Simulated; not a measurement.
`BCBC` + `CC=N` → `BN=CC` + `CBC` at 298.15 K and 1 bar (ligand exchange at a B–C bond).

Gas-phase electronic energies from the program, PBE0-D4/def2-TZVP geometries. CBS: MP2 limit from def2 TZ/QZ plus the TZ coupled-cluster correction, frozen cores. One conformer a species, not always the lowest.

```
species  CCSD(T)/CBS energy (Eh)  H − E (kJ/mol)  S (J/(mol·K))
 `BCBC`               -130.49141           272.0          326.0
 `CC=N`               -133.79309           193.1          262.7
`BN=CC`               -159.20986           226.1          296.3
  `CBC`               -105.11307           238.0          286.3
```

H − E and S are ideal-gas, rigid-rotor, harmonic terms from PBE0-D4/def2-TZVP, for one conformer and one mirror image of each species. 1 Eh = 2625.50 kJ/mol, R = 8.31446 J/(mol·K).

Question: By hand: ΔE, ΔH, ΔS and ΔG.

Answer: ΔE = (-159.20986) + (-105.11307) − (-130.49141) − (-133.79309) = -0.03843 Eh = -100.9 kJ/mol. Δ(H − E) = 226.1 + 238.0 − 272.0 − 193.1 = -1.0, so ΔH = -101.9 kJ/mol. ΔS = 296.3 + 286.3 − 326.0 − 262.7 = -6.1 J/(mol·K). ΔG = -101.9 − 298.15 × (-6.1)/1000 = -100.1 kJ/mol.

Question: By hand: the equilibrium constant, and the temperature at which ΔG would vanish if ΔH and ΔS stayed fixed.

Answer: log₁₀ K = −ΔG/(RT ln 10) = 17.5. ΔG = 0 at ΔH/ΔS = 16705 K, far beyond where these terms or the molecules hold.

The number of gas molecules stays the same, so ΔS is small and ΔH decides. A doubt of 5 kJ/mol in ΔE shifts log₁₀ K by 0.9 here. Other conformers and mirror images would add mixing entropy, several J/(mol·K) or more a flexible species. These are equilibria of isolated gas molecules and say nothing of rates. Largest T1 diagnostic: 0.015 (customary marks: 0.02 for closed shells, 0.045 for open ones).

Wall times of runs on species here (8 to 12 atoms): PBE0-D4/def2-TZVP relaxation (4 runs), 18 to 87 s each; PBE0-D4/def2-TZVP vibrational analysis (4 runs), 29 s to 3.3 min each. They ran on 2 threads of Arm Neoverse V1 or Arm Neoverse V2 (where recorded). Some hosts were shared with other jobs. The program was a development build.
